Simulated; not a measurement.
`ClC[SiH2][TeH]` + `BC` → `[SiH3][TeH]` + `BCCCl`  (redistribution)

Calculated with an electronic-structure code (gas phase, PBE0-D4/def2-TZVP geometries, no zero-point term in ΔE). CCSD(T)/CBS adds triple-zeta CCSD(T) − MP2 to the extrapolated MP2 energy (def2 sets, frozen cores). This one scheme is used for every species. Functionals use def2-TZVPP. B3LYP here is the variant with VWN-RPA as its local correlation; programs differ in this. def2 core potentials past Kr. For Te outer-core shells are correlated without core-valence functions, which leaves a few kJ/mol of doubt a bond. Each species was taken in one conformer, which may not be the lowest.

`ClC[SiH2][TeH]`:

```xyz
9

Cl   -2.011   -1.264    1.165
C    -0.375   -1.027    0.486
Si   -0.331    0.624   -0.415
Te    1.922    1.019   -1.414
H     0.337   -1.060    1.310
H    -0.166   -1.857   -0.188
H    -1.273    0.591   -1.560
H    -0.689    1.707    0.531
H     2.586    1.268    0.085
```

`BC`:

Z-matrix (Å, degrees):
```
C
B 1 1.548
H 1 1.091 2 115.2
H 1 1.105 2 103.3 3 -114.8
H 1 1.091 2 115.2 3 130.4
H 2 1.199 1 120.9 3 -157.0
H 2 1.199 1 120.9 3 26.7
```

`[SiH3][TeH]`:

Cartesian coordinates in Å:
```
Si -0.556 -0.051 0.331
Te 0.945 0.694 -1.516
H -0.093 0.460 1.645
H -1.882 0.529 0.004
H -0.653 -1.531 0.387
H 2.239 -0.101 -0.851
```

`BCCCl`:

Z-matrix (Å, degrees):
```
C
C 1 1.511
B 1 1.555 2 116.8
H 1 1.107 2 108.6 3 -116.2
H 1 1.095 2 110.8 3 130.0
Cl 2 1.790 1 110.4 3 -65.6
H 2 1.089 1 113.1 3 175.7
H 2 1.090 1 111.6 3 52.3
H 3 1.197 1 119.9 2 167.0
H 3 1.197 1 120.9 2 -17.2
```

Task: Is it downhill or uphill in electronic energy at CCSD(T)/CBS, and by how much? (Estimate.)

Result: Computed: Uphill: ΔE = +0.37 eV.

Task: What do these levels give: PBE-D4, r2SCAN-D4, PBE0-D4, B3LYP-D4, ωB97X-V, ωB97M-V, PBE, r2SCAN, B3LYP, MP2/def2-TZVPP, SCS-MP2/def2-TZVPP, HF/def2-QZVPP? (Best estimate.)

Result: the program gave: PBE-D4 0.39, r2SCAN-D4 0.39, PBE0-D4 0.37, B3LYP-D4 0.37, ωB97X-V 0.33, ωB97M-V 0.36, PBE 0.37, r2SCAN 0.38, B3LYP 0.35, MP2/def2-TZVPP 0.37, SCS-MP2/def2-TZVPP 0.34, HF/def2-QZVPP 0.27 eV.

Largest T1 diagnostic among the species: 0.011.

In def2-TZVPP, CCSD(T) changes the Hartree–Fock value by +0.07 eV (the triples alone add +0.01 eV) and MP2 changes it by +0.11 eV.

Wall times of runs on species here (6 to 10 atoms): PBE-D4/def2-TZVPP single point (4 runs), 1.5 to 2.5 s each on 2 to 4 threads; B3LYP-D4/def2-TZVPP single point (4 runs), 2.4 to 4.6 s each on 2 to 4 threads; CCSD(T)/def2-QZVPP single point, 6.5 s on one NVIDIA H100 GPU, with 2 threads; wB97M-V/def2-TZVPP single point (4 runs), 3.8 to 12 s each on 2 to 4 threads; PBE0-D4/def2-TZVP relaxation (4 runs), 12 to 36 s each on 2 to 4 threads; PBE0-D4/def2-TZVP vibrational analysis (3 runs), 38 s to 2 min each on 2 threads. They ran on Arm Neoverse V1 or Arm Neoverse V2 (where recorded). Some hosts and some GPUs were shared, so the times are rough. The program was a development build.
